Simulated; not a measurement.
`N#C[O][InH][F]` + H₂S → `[F][InH][SH]` + `N#CO` at 600 K and 1 bar (ligand exchange at the In–O bond).

Computed with an electronic-structure code on PBE0-D4/def2-TZVP structures; ΔE is electronic, products minus reactants. CCSD(T)/CBS is the MP2 limit (def2-TZVPP, def2-QZVPP) plus CCSD(T) − MP2 in def2-TZVPP, frozen cores. This one scheme is used for every species. def2 core potentials past Kr. For In outer-core shells are correlated without core-valence functions, which leaves a few kJ/mol of doubt a bond. One conformer a species, not always the lowest.

```json
{"species": "`N#C[O][InH][F]`", "CCSD(T)/CBS energy (Eh)": "-458.13560", "H − E (kJ/mol)": "102.9", "S (J/(mol·K))": "422.1"}
{"species": "H₂S", "CCSD(T)/CBS energy (Eh)": "-398.97279", "H − E (kJ/mol)": "60.8", "S (J/(mol·K))": "230.9"}
{"species": "`[F][InH][SH]`", "CCSD(T)/CBS energy (Eh)": "-688.63795", "H − E (kJ/mol)": "85.9", "S (J/(mol·K))": "375.1"}
{"species": "`N#CO`", "CCSD(T)/CBS energy (Eh)": "-168.48100", "H − E (kJ/mol)": "84.3", "S (J/(mol·K))": "277.2"}
```

H − E and S are ideal-gas, rigid-rotor, harmonic terms from PBE0-D4/def2-TZVP, for one conformer and one mirror image of each species. 1 Eh = 2625.50 kJ/mol, R = 8.31446 J/(mol·K).

Task: By hand: ΔE, ΔH, ΔS and ΔG.

Result: ΔE = (-688.63795) + (-168.48100) − (-458.13560) − (-398.97279) = -0.01056 Eh = -27.7 kJ/mol. Δ(H − E) = 85.9 + 84.3 − 102.9 − 60.8 = 6.5, so ΔH = -21.2 kJ/mol. ΔS = 375.1 + 277.2 − 422.1 − 230.9 = -0.7 J/(mol·K). ΔG = -21.2 − 600 × (-0.7)/1000 = -20.8 kJ/mol.

Task: By hand: the equilibrium constant, and the temperature at which ΔG would vanish if ΔH and ΔS stayed fixed.

Result: log₁₀ K = −ΔG/(RT ln 10) = 1.8. ΔG = 0 at ΔH/ΔS = 30286 K, far beyond where these terms or the molecules hold.

The number of gas molecules stays the same, so ΔS is small and ΔH decides. A doubt of 5 kJ/mol in ΔE shifts log₁₀ K by 0.4 here. Other conformers and mirror images would add mixing entropy, several J/(mol·K) or more a flexible species. Modes under 60 cm⁻¹, often nearly free rotors, make the harmonic entropy too high. These are equilibria of isolated gas molecules and say nothing of rates. Largest T1 diagnostic: 0.017 (customary marks: 0.02 for closed shells, 0.045 for open ones).

Wall times of runs on species here (3 to 6 atoms): PBE0-D4/def2-TZVPP single point (4 runs), 0.25 to 3.5 s each on 2 threads; CCSD(T)/def2-TZVPP single point (4 runs), 0.3 s to 2.7 min each on 2 threads, plus one NVIDIA H100 GPU for one of the runs; CCSD(T)/def2-QZVPP single point (3 runs), 8 to 18 s each on 2 threads, plus one NVIDIA H100 GPU for 2 of the runs; MP2/def2-QZVPP single point, 18 s on 2 threads; PBE0-D4/def2-TZVP relaxation (4 runs), 0.6 to 42 s each on 2 threads; PBE0-D4/def2-TZVP vibrational analysis (4 runs), 2.9 s to 2.2 min each on 2 threads. They ran on AMD EPYC 7R13 or Arm Neoverse V1 (where recorded). Some hosts and some GPUs were shared, and the program was a development build.
